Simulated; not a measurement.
`[AlH2][CH]1N[SiH2]1` + `C/N=C/[SeH]` → `C/N=C\[Se][AlH2]` + `C1N[SiH2]1`  (ligand exchange at the Al–C bond)

Isolated molecules relaxed with PBE0-D4/def2-TZVP; ΔE leaves out vibrations. CCSD(T)/CBS is the MP2 limit (def2-TZVPP, def2-QZVPP) plus CCSD(T) − MP2 in def2-TZVPP, frozen cores. Double bonds are as drawn, so ΔE can hold a change between cis and trans. Functionals use def2-TZVPP. B3LYP here is the variant with VWN-RPA as its local correlation; programs differ in this. For Se outer-core shells are correlated without core-valence functions, which leaves a few kJ/mol of doubt a bond. Scalar relativity is left out up to krypton. One conformer a species, not always the lowest.

```
             level  ΔE (kJ/mol)  difference from CCSD(T)/CBS
            PBE-D4       -109.6                          2.7
         r2SCAN-D4       -111.8                          0.5
           PBE0-D4       -111.9                          0.4
          B3LYP-D4       -109.9                          2.4
           ωB97X-V       -108.0                          4.3
            B2PLYP       -108.7                          3.6
               PBE       -107.4                          4.9
            r2SCAN       -111.3                          1.0
              PBE0       -109.8                          2.5
             B3LYP       -106.2                          6.1
    MP2/def2-TZVPP       -111.6                          0.7
SCS-MP2/def2-TZVPP       -108.8                          3.5
CCSD(T)/def2-TZVPP       -108.5                          3.8
SCS-MP2/def2-QZVPP       -110.4                          1.9
     MP2/CBS(def2)       -115.4                         -3.1
    CCSD/CBS(def2)       -111.8                          0.5
       CCSD(T)/CBS       -112.3                            0
```

Largest T1 diagnostic among the species: 0.013.

The D4 term adds −3.7 kJ/mol with B3LYP and −2.1 kJ/mol with PBE0; it sums over pairs of atoms, weighted by their polarisabilities, and B3LYP, whose exchange is more repulsive, gets the larger term.

CCSD(T)/CBS has its own doubt, a few kJ/mol and more with outer-core shells, so smaller differences from it don't rank the levels.

Wall times of runs on species here (8 to 11 atoms): PBE-D4/def2-TZVPP single point (4 runs), 1.8 to 3.5 s each on 2 to 4 threads; B3LYP-D4/def2-TZVPP single point (4 runs), 2.9 to 6 s each on 2 to 4 threads; r2SCAN-D4/def2-TZVPP single point (4 runs), 3.7 to 7 s each on 2 to 4 threads; MP2/def2-QZVPP single point (4 runs), 14 to 27 s each on 2 to 4 threads; PBE0-D4/def2-TZVP relaxation (4 runs), 19 to 55 s each on 2 to 4 threads; PBE0-D4/def2-TZVP vibrational analysis (2 runs), 72 s to 2.9 min each on 2 threads. They ran on Arm Neoverse V1 or Arm Neoverse V2. The hosts were shared, so the times are rough. The program was a development build.
